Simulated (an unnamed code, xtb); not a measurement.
System: SnO (charge 0, triplet). This is an excited triplet: at this geometry the singlet lies 2.07 eV lower at CCSD(T)/CBS(def2-TZVPPD,def2-QZVPPD). SMILES: [O]=[Sn]

Atoms: Sn1, O2. Bonds: Sn1-O2.

Optimised bond lengths (Å) and angles (degrees) at several levels: GFN-FF with xtb; HF/def2-TZVP with the unnamed code; PBE/def2-TZVP with the unnamed code; r2SCAN/def2-TZVP with the unnamed code; wB97X-V/def2-TZVP with the unnamed code. GFN-FF is a force field that takes no account of spin, so its bond length is not specific to the triplet; the other four are unrestricted calculations of the triplet.

| coordinate | GFN-FF | HF/def2-TZVP | PBE/def2-TZVP | r2SCAN/def2-TZVP | wB97X-V/def2-TZVP |
|---|---|---|---|---|---|
| Sn1-O2 | 1.784 | 2.018 | 2.076 | 2.049 | 2.038 |
